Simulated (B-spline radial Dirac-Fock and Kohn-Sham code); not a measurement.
**3d3/2 emission of Th⁴⁺**

System: Th⁴⁺ in the configuration [Xe] 4f14 5d10 6s2 6p6, inside a Watson sphere of charge -4 and radius 2.4 Å (a model of the Madelung potential; inside it an electron's potential energy is raised by 24.0 eV).

The run's input, task.json:

```json
{"items": [{
  "Z": 90,
  "q": 4,
  "cfg": [[1, 0, 2], [2, 0, 2], [2, 1, 6], [3, 0, 2], [3, 1, 6], [3, 2, 10], [4, 0, 2], [4, 1, 6], [4, 2, 10], [4, 3, 14], [5, 0, 2], [5, 1, 6], [5, 2, 10], [6, 0, 2], [6, 1, 6]],
  "A": 232,
  "rrms": 5.7848,
  "watson": [-4, 2.4],
  "do": ["binding", "quiet", "decay"],
  "holes": ["K", "L1", "L2", "L3", "M1", "M2", "M3", "M4", "M5", "N1", "N2", "N3", "N4", "N5", "N6", "N7"]
}]}
```

Run with: `python xray_run.py task.json out`

Model: a relativistic independent-particle model: LDA orbitals of the hole state, radiative multipoles to third order, Auger rates from the Coulomb interaction with a continuum orbital, Dirac-Fock energies. Program: a radial atomic solver.

```
 line  multipole  energy (eV)  width (meV)  share (%)
  Mζ2         E1       2315.6         6.10       3.97
M4-N3         E1       2519.5        0.558      0.364
   Mβ         E1       3148.4          145       94.5
M4-O2         E1       3257.8         1.38      0.896
M4-O3         E1       3304.1        0.127     0.0827
M4-P2         E1       3470.7        0.270      0.176
```

The listed lines hold 100.0 % of the radiative rate. The radiative width is 0.154 eV in the length form and 0.155 eV in the velocity form; the two differ because the transition energies are not eigenvalue differences of the potential that gave the orbitals.

Values without a named source are computed, but for edge energies of neutral atoms, which are taken from tables.
